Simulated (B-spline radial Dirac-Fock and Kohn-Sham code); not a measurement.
Scattering functions of Cs⁵³⁺

System: Cs⁵³⁺, 1s2.

Input of the calculation (task.json; shells as n, l, electrons):

```json
{"items": [{
  "Z": 55,
  "q": 53,
  "cfg": [[1, 0, 2]],
  "A": 133,
  "rrms": 4.8041,
  "do": ["scatter"],
  "s": [0.0, 0.06, 0.07, 0.08, 0.1, 0.12, 0.14, 0.17, 0.21, 0.25, 0.3, 0.36, 0.44, 0.53, 0.64, 0.77, 0.93, 1.12, 1.35, 1.62, 1.96, 2.36, 2.85],
  "pz": [0, 0.1, 0.13, 0.18, 0.24, 0.32, 0.43, 0.58, 0.77, 1.0, 1.4, 1.9, 2.5, 3.3, 4.4, 6.0, 8.0, 11.0, 14.0, 19.0, 26.0],
  "hv_scatter": [1000, 5000, 10000, 17479.3, 20000, 30000, 50000, 100000]
}]}
```

Launch: `python xray_run.py task.json out`

Method: relativistic Hartree-Fock (Dirac-Fock) wave functions, averaged over the configuration. Computed with a radial finite-basis atomic code. f₀ is the Fourier transform of the spherical electron density, S the Waller-Hartree incoherent function, and s = sin θ/λ. The electron scattering factor follows from the Mott-Bethe formula f_e = 0.023934 Å⁻¹·(Z − f₀)/s².

| s (Å⁻¹) | f₀ | S | f_e (Å) |
| --- | --- | --- | --- |
| 0 | 2.000 | 0.000 | – |
| 0.06 | 2.000 | 0.000 | 352.362 |
| 0.07 | 2.000 | 0.000 | 258.878 |
| 0.08 | 2.000 | 0.000 | 198.204 |
| 0.1 | 2.000 | 0.000 | 126.851 |
| 0.12 | 2.000 | 0.000 | 88.091 |
| 0.14 | 2.000 | 0.001 | 64.720 |
| 0.17 | 2.000 | 0.001 | 43.893 |
| 0.21 | 1.999 | 0.001 | 28.765 |
| 0.25 | 1.999 | 0.002 | 20.296 |
| 0.3 | 1.999 | 0.002 | 14.095 |
| 0.36 | 1.998 | 0.003 | 9.788 |
| 0.44 | 1.997 | 0.005 | 6.553 |
| 0.53 | 1.996 | 0.008 | 4.516 |
| 0.64 | 1.995 | 0.011 | 3.097 |
| 0.77 | 1.992 | 0.016 | 2.140 |
| 0.93 | 1.988 | 0.023 | 1.467 |
| 1.12 | 1.983 | 0.033 | 1.012 |
| 1.35 | 1.976 | 0.048 | 0.696 |
| 1.62 | 1.965 | 0.069 | 0.484 |
| 1.96 | 1.949 | 0.100 | 0.331 |
| 2.36 | 1.927 | 0.143 | 0.228 |
| 2.85 | 1.895 | 0.204 | 0.156 |

f₀ starts at the number of electrons, 2. The sum of ⟨r²⟩ over the electrons is 0.001822 bohr². For an ion f_e diverges as s goes to zero, because of the net charge.
